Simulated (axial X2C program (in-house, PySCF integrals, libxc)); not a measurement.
Ionising SgH

Calculated with an in-house relativistic program for diatomic molecules, spin-free (one-electron X2C) or two-component (2c: spin–orbit coupling with atomic mean-field Coulomb and Gaunt terms, which also bring small scalar terms), in Dyall basis sets with cores contracted in-house; open shells are unrestricted.

Basis sets: H dyall-v3z, Sg dyall-cv3z. Frozen shells (counts by l): SgH Sg 6s5p3d2f, H none, 7 electrons correlated; SgH⁺ Sg 6s5p3d2f, H none, 6 electrons correlated. Where the outer core of a metal is frozen, bonds come out longer and ionisation energies lower.

```csv
Hamiltonian,level,SgH state,Re (Å),ωe (cm⁻¹),De (eV)
spin-free,HF,"M_S = 5/2, Λ = 0",1.785,1899.7,2.15
spin-free,PBE0,"M_S = 5/2, Λ = 0",1.751,1958.7,2.48
spin-free,MP2,"M_S = 5/2, Λ = 0",1.754,1976.9,2.26
2c,PBE0,Ω = 1/2,1.731,1960.4,2.60
```

Adiabatic ionisation energy (minimum to minimum, no zero-point term) and constants of SgH⁺:

```csv
Hamiltonian,level,SgH⁺ state,IE (eV),Re (Å),ωe (cm⁻¹),De (eV),fragments
spin-free,HF,"M_S = 2, Λ = 1",7.07,1.732,2139.3,2.21,Sg+ + H
spin-free,PBE0,"M_S = 2, Λ = 1",7.84,1.728,2090.8,2.78,Sg+ + H
spin-free,MP2,"M_S = 2, Λ = 1",7.58,1.724,2165.8,2.43,Sg+ + H
2c,PBE0,Ω = 0,8.04,1.709,2114.4,2.24,Sg+ + H
```

(1) Add the zero-point terms to the ionisation energy at PBE0, 2c, and say whether the electron removed was bonding.

(2) Close the cycle De(SgH⁺) + IE(SgH) = De(SgH) + IE(Sg) to find the atomic ionisation energy at PBE0, 2c.

Each entry is the lowest single determinant of a limited PBE0 search at one distance. De goes to single-determinant-based atoms at the same level (for ions the charge split of lowest energy) and is withheld (n/a) where an atom does not fit its ground term or J level. Main or longest-lived isotopes. One determinant is a doubtful description, or other states lie close, for SgH, SgH⁺; these need not be ground states, and all values refer to the states named. With several unpaired electrons the Ω given is that of one determinant, not necessarily of the lowest component. The functionals have no current term, which raises determinants with orbital currents.

Answers

(1) IE0 = IE + (ωe⁺ − ωe)/2 = 8.04 + (0.010) = 8.05 eV. Re changes by -0.022 Å, so the bond shortens, as on loss of an antibonding or a polarising non-bonding electron.

(2) IE(Sg) = 2.24 + 8.04 − 2.60 = 7.68 eV, for the determinants used.

Timing: 8 timed runs behind this (inputs of 2 atoms) took 6.6 to 22 s of wall time each (median 9.1 s), on one thread of Arm Neoverse V2. The hosts were shared, so the times are rough.
